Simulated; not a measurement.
Results of a calculation; reference values are marked as such.
Q: The mean radii <r> (bohr) of the occupied orbitals of an atom or ion are listed with their occupations. Level of theory: scalar-relativistic Kohn-Sham, BLYP, spin-polarised, spherical densities, point nucleus (a radial shooting solver on a logarithmic mesh with Libxc functionals).

| orbital | occ. | <r> |
|---|---|---|
| 1s up | 1 | 0.01553 |
| 1s down | 1 | 0.01553 |
| 2s up | 1 | 0.06535 |
| 2s down | 1 | 0.06535 |
| 2p up | 3 | 0.05967 |
| 2p down | 3 | 0.05967 |
| 3s up | 1 | 0.1687 |
| 3s down | 1 | 0.1687 |
| 3p up | 3 | 0.1711 |
| 3p down | 3 | 0.1711 |
| 3d up | 5 | 0.1551 |
| 3d down | 5 | 0.1551 |
| 4s up | 1 | 0.3700 |
| 4s down | 1 | 0.3700 |
| 4p up | 3 | 0.3954 |
| 4p down | 3 | 0.3954 |
| 4d up | 5 | 0.4143 |
| 4d down | 5 | 0.4142 |
| 4f up | 7 | 0.4287 |
| 4f down | 7 | 0.4283 |
| 5s up | 1 | 0.8052 |
| 5s down | 1 | 0.8040 |
| 5p up | 3 | 0.9113 |
| 5p down | 3 | 0.9107 |
| 5d up | 5 | 1.132 |
| 5d down | 3 | 1.137 |
| 6s up | 1 | 1.928 |
| 6s down | 1 | 1.946 |
| 6p up | 3 | 2.549 |
| 6p down | 3 | 2.579 |

Name the element and its charge. Open shells, if any, are filled with parallel spins first.

A: Z = 84, polonium, charge 0: Po in [Xe] 4f14 5d8 6s2 6p6. The 1s radius gives Z: for a bare nucleus <r> = (2 gamma + 1)/(2Z) with gamma = sqrt(1 - (Z/c)^2), 0.01536 bohr for Z = 84, and screening makes it slightly larger (0.01553 here). The occupations add up to 84, and the charge is Z minus that.

Cost: the calculation behind this took 0.43 s of wall time on one thread (processor not recorded).
